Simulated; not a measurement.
Isolated molecules relaxed with PBE0-D4/def2-TZVP; ΔE leaves out vibrations. CCSD(T)/CBS is the MP2 limit (def2-TZVPP, def2-QZVPP) plus CCSD(T) − MP2 in def2-TZVPP, frozen cores. DFT in def2-TZVPP. One conformer a species, not always the lowest.

`F[SiH2]S[SiH](F)F` + `CCCOC` → `CO[SiH2]S[SiH](F)F` + `CCCF`  (formal exchange of groups at the Si–F bond)

```tsv
level	ΔE (kJ/mol)
r2SCAN	45.8
CCSD(T)/def2-TZVPP	46.7
MP2/def2-QZVPP	50.8
SCS-MP2/def2-QZVPP	49.3
```

What does CCSD(T)/CBS give? (An estimate is asked.)

The calculation gave: +47.9 kJ/mol. The listed levels differ from it by -2.1, -1.2, 2.9, 1.4 kJ/mol.

Largest T1 diagnostic among the species: 0.012.

The D4 term adds −5.8 kJ/mol with B3LYP and −3.3 kJ/mol with PBE0; it sums over pairs of atoms, weighted by their polarisabilities, and B3LYP, whose exchange is more repulsive, gets the larger term.

CCSD(T)/CBS has its own doubt, a few kJ/mol and more with outer-core shells, so smaller differences from it don't rank the levels.

B3LYP here is the variant with VWN-RPA as its local correlation; programs differ in this.

Wall-clock times of runs on species here: CCSD(T)/def2-TZVPP single point (4 runs), 12 s to 14 min each. They ran on 2 to 4 threads of various AMD EPYC, Arm Neoverse and Intel Xeon processors (where recorded), plus one NVIDIA H100 GPU for one of the runs. Some shared hosts and GPUs; development build.
